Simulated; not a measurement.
Reactions of `B[CH2][Ga]([CH3])[F]`.

Program: an electronic-structure code. Geometries: PBE0-D4/def2-TZVP. ΔE: electronic, gas phase. CCSD(T)/CBS adds triple-zeta CCSD(T) − MP2 to the extrapolated MP2 energy (def2 sets, frozen cores). This one scheme is used for every species, atoms too. DFT in def2-TZVPP. B3LYP here is the variant with VWN-RPA as its local correlation; programs differ in this. Open shells (•) are unrestricted, without spin–orbit coupling. Spin–orbit coupling would lower the free atoms: a little for B, C, F; clearly for Ga. For Ga, Ge, Se outer-core shells are correlated without core-valence functions, so the limit isn't a true one: a few kJ/mol of doubt a bond, and 10 to 20 or more in all where bonds break to atoms. Scalar relativity is left out up to krypton. Each species was taken in one conformer, which may not be the lowest.

```csv
reaction,CCSD/CBS(def2) (kJ/mol),MP2/CBS(def2) (kJ/mol),HF/CBS(def2) (kJ/mol),B3LYP-D4 (kJ/mol),CCSD(T)/CBS(def2) (kJ/mol)
`B[CH2][Ga]([CH3])[F]` → B• + 2 C• + F• + Ga• + 7 H•,4287,4407,3316,4327,4339
`B[CH2][Ga]([CH3])[F]` + `CB(C)C` → `[CH3][Ga]([CH3])[F]` + `BCB(C)C`,16,16,16,17,16
`B[CH2][Ga]([CH3])[F]` + propane → `[CH3][GaH][F]` + `BCC(C)C`,72,76,63,73,74
`B[CH2][Ga]([CH3])[F]` + CH₃OH → `C[O][Ga]([CH3])[F]` + `BC`,-28,-25,-49,-32,-26
`B[CH2][Ga]([CH3])[F]` → `[BH2][GaH][CH2]CF`,276,296,270,272,277
`B[CH2][Ga]([CH3])[F]` + `[CH3][GeH2][SeH]` → `B[CH2][GeH2][SeH]` + `[CH3][Ga]([CH3])[F]`,15,15,17,16,15
`B[CH2][Ga]([CH3])[F]` + `CBCF` → `[CH3][Ga]([F])[F]` + `BCCBC`,-104,-112,-111,-96,-104
`B[CH2][Ga]([CH3])[F]` + `BN` → `BCBN` + `[CH3][GaH][F]`,17,22,7,15,19
`B[CH2][Ga]([CH3])[F]` → `[BH2]`• + `[CH2][Ga]([CH3])[F]`•,467,495,337,465,480
`B[CH2][Ga]([CH3])[F]` + H₂S → `[CH3][Ga]([F])[SH]` + `BC`,-67,-65,-86,-69,-65
```

Largest T1 diagnostic: 0.014, for B•.

Wall-clock times of runs on species here (3 to 16 atoms): PBE0-D4/def2-TZVPP single point (22 runs), 0.25 to 6 s each on 2 to 4 threads; PBE0-D4/def2-TZVP vibrational analysis (19 runs), 1.7 s to 4.3 min each on 2 to 4 threads, plus one NVIDIA H100 GPU for one of the runs. They ran on various AMD EPYC, Arm Neoverse and Intel Xeon processors (where recorded). Some hosts and some GPUs were shared, and the program was a development build.
